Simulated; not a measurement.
The multiplicity was assumed; other spin states weren't computed. def2 core potentials replace the inner electrons of Re, W.

[ReW5O19]- (charge -1, multiplicity 1)

The numbers are results of PBE-D3(BJ)/def2-SVP, not measurements.

```yaml
HOMO: -4.90 eV
LUMO: -2.19 eV
HOMO–LUMO gap: 2.71 eV
total_energy: -1842.3980 Ha
cost: very roughly 4 core-minutes
```

```xyz
25

Re     2.3334     0.0019     0.0018
W     -0.0275     2.3700     0.0027
W     -0.0274    -0.0027     2.3700
W     -2.3825    -0.0020    -0.0019
W     -0.0236    -2.3700    -0.0027
W     -0.0237     0.0027    -2.3700
O      1.8985     1.8401     0.0036
O      1.8986    -0.0005     1.8400
O      1.9016    -1.8369    -0.0006
O      1.9015     0.0036    -1.8370
O      0.0210     1.8755     1.8798
O     -1.8898     1.8863     0.0006
O      0.0239     1.8798    -1.8755
O     -1.8897    -0.0037     1.8864
O      0.0241    -1.8797     1.8755
O     -1.8866    -1.8895    -0.0036
O     -1.8867     0.0006    -1.8894
O      0.0270    -1.8755    -1.8797
O      4.0396     0.0033     0.0032
O      0.0082     4.0886     0.0046
O      0.0084    -0.0046     4.0885
O     -4.0990    -0.0034    -0.0032
O      0.0150    -4.0885    -0.0046
O      0.0148     0.0046    -4.0885
O      0.0208     0.0000     0.0000
```
Charge -1, spin multiplicity 1.
